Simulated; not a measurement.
Geometry optimisation, DFT PBE-D3(BJ), scalar-relativistic, plane waves, PAW.

Input:

```yaml
crystal:
  lattice:
    - [4.58, 0.0, 0.0]
    - [3.435, 5.949595, 0.0]
    - [0.0, 0.0, 17.382645]
  atoms:
    - { symbol: Be, position: [-0.1666667, 0.2222222, 0.0575286] }
    - { symbol: Be, position: [0.3333333, 0.2222222, 0.0575286] }
    - { symbol: Be, position: [-0.1666667, 0.5555556, 0.0575286] }
    - { symbol: Be, position: [0.3333333, 0.5555556, 0.0575286] }
    - { symbol: Be, position: [-0.1666667, 0.8888889, 0.0575286] }
    - { symbol: Be, position: [0.3333333, 0.8888889, 0.0575286] }
    - { symbol: Be, position: [0.0, 0.0, 0.1607474] }
    - { symbol: Be, position: [0.5, 0.0, 0.1607474] }
    - { symbol: Be, position: [0.0, 0.3333333, 0.1607474] }
    - { symbol: Be, position: [0.5, 0.3333333, 0.1607474] }
    - { symbol: Be, position: [0.0, 0.6666667, 0.1607474] }
    - { symbol: Be, position: [0.5, 0.6666667, 0.1607474] }
    - { symbol: Be, position: [-0.1666667, 0.2222222, 0.2639662] }
    - { symbol: Be, position: [0.3333333, 0.2222222, 0.2639662] }
    - { symbol: Be, position: [-0.1666667, 0.5555556, 0.2639662] }
    - { symbol: Be, position: [0.3333333, 0.5555556, 0.2639662] }
    - { symbol: Be, position: [-0.1666667, 0.8888889, 0.2639662] }
    - { symbol: Be, position: [0.3333333, 0.8888889, 0.2639662] }
    - { symbol: Be, position: [0.0, 0.0, 0.3671849] }
    - { symbol: Be, position: [0.5, 0.0, 0.3671849] }
    - { symbol: Be, position: [0.0, 0.3333333, 0.3671849] }
    - { symbol: Be, position: [0.5, 0.3333333, 0.3671849] }
    - { symbol: Be, position: [0.0, 0.6666667, 0.3671849] }
    - { symbol: Be, position: [0.5, 0.6666667, 0.3671849] }
    - { symbol: S, position: [0.7639216, 0.6707738, 0.4684353] }
    - { symbol: H, position: [0.9314143, 0.703322, 0.525964] }
basis:
  ecutwfc: 420.0
kpoints:
  mp_grid: { grid: [4, 3, 1] }
hamiltonian:
  xc: pbe
  dispersion: d3bj
scf:
  occupations: { method: gaussian, width: 0.15 }
  lower_state_search: "off"
relax:
  f_tol: 0.03
  max_steps: 60
  adjacent_minimum: "off"
  constraints: [{ sites: [0, 1, 2, 3, 4, 5] }]
```

Command:

```bash
$ dft run input.yaml --threads 1 --pin off --max-ram 3072MiB --backend cpu --events-out ev --progress --plain --runs-dir out
```

Where does it end, and by what steps?

It converged. Limits of this set-up: coarse k mesh, thin slab, slab without dipole correction, odd electron count without spin. After 14 steps the energy has fallen by 1.001 eV; H26 moved furthest, 1.94 Å.

```json
{"step": "0", "energy less start (eV)": "0.0000", "largest force component (eV/Å)": "0.848", "accepted": "yes"}
{"step": "1", "energy less start (eV)": "-0.2677", "largest force component (eV/Å)": "0.677", "accepted": "yes"}
{"step": "2", "energy less start (eV)": "-0.3984", "largest force component (eV/Å)": "0.782", "accepted": "yes"}
{"step": "3", "energy less start (eV)": "-0.5657", "largest force component (eV/Å)": "0.648", "accepted": "yes"}
{"step": "4", "energy less start (eV)": "-0.6922", "largest force component (eV/Å)": "0.677", "accepted": "yes"}
{"step": "5", "energy less start (eV)": "-0.7916", "largest force component (eV/Å)": "0.603", "accepted": "yes"}
{"step": "6", "energy less start (eV)": "-0.8545", "largest force component (eV/Å)": "0.390", "accepted": "yes"}
{"step": "7", "energy less start (eV)": "-0.9062", "largest force component (eV/Å)": "0.279", "accepted": "yes"}
{"step": "8", "energy less start (eV)": "-0.9433", "largest force component (eV/Å)": "0.183", "accepted": "yes"}
{"step": "9", "energy less start (eV)": "-0.9682", "largest force component (eV/Å)": "0.199", "accepted": "yes"}
{"step": "10", "energy less start (eV)": "-0.9871", "largest force component (eV/Å)": "0.117", "accepted": "yes"}
{"step": "11", "energy less start (eV)": "-0.9973", "largest force component (eV/Å)": "0.118", "accepted": "yes"}
{"step": "12", "energy less start (eV)": "-0.9977", "largest force component (eV/Å)": "0.146", "accepted": "yes"}
{"step": "13", "energy less start (eV)": "-0.9679", "largest force component (eV/Å)": "0.241", "accepted": "no"}
{"step": "14", "energy less start (eV)": "-1.0010", "largest force component (eV/Å)": "0.013", "accepted": "yes"}
```

```xyz
26
Lattice="4.5800 0.0000 0.0000 3.4350 5.9496 0.0000 0.0000 0.0000 17.3826" Properties=species:S:1:pos:R:3
Be 0.000 1.322 1.000
Be 2.290 1.322 1.000
Be 1.145 3.305 1.000
Be 3.435 3.305 1.000
Be 2.290 5.289 1.000
Be 4.580 5.289 1.000
Be -0.003 -0.020 2.812
Be 2.292 -0.007 2.820
Be 1.142 2.000 2.793
Be 3.429 1.997 2.773
Be 2.291 3.957 2.817
Be 4.583 3.956 2.818
Be 0.003 1.343 4.501
Be 2.305 1.330 4.518
Be 1.160 3.311 4.607
Be 3.450 3.315 4.615
Be 2.272 5.294 4.586
Be 4.603 5.306 4.589
Be -0.011 0.067 6.256
Be 2.299 0.047 6.353
Be 1.134 1.907 6.279
Be 3.438 1.946 6.326
Be 2.309 3.988 6.431
Be 4.568 3.975 6.428
S 5.721 4.306 8.146
H 5.711 5.672 8.374
```

Time of the run: 2.6 min on 1 thread of Arm Neoverse V1, with other jobs on the host, peak memory 0.64 GiB.
